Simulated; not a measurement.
The input:
Input:
```yaml
crystal:
  periodic: [false, false, false]
  atoms:
    - {symbol: C, position_ang: [-0.00695796, 0.00985104, -0.11037218]}
    - {symbol: O, position_ang: [-0.02341240, -0.02147629, 1.07634088]}
    - {symbol: O, position_ang: [0.09771270, -0.03387449, -1.21876599]}
    - {symbol: H, position_ang: [-0.55265466, 0.38369998, 1.80163397]}
basis:
  gaussian:
    orbitals: def2-SVP
hamiltonian:
  xc: {name: B2GP-PLYP}
total_charge: 1
```

Task: Give the number of basis functions at the level B2GP-PLYP/def2-SVP.

Result: 47

Task: What is the frozen-core MP2 correlation energy on the B2GP-PLYP/def2-SVP orbitals, before the functional scales it by 0.36?

Result: -0.5593 Eh

Task: Predict the total energy from B2GP-PLYP/def2-SVP.

Result: -188.4510 Eh
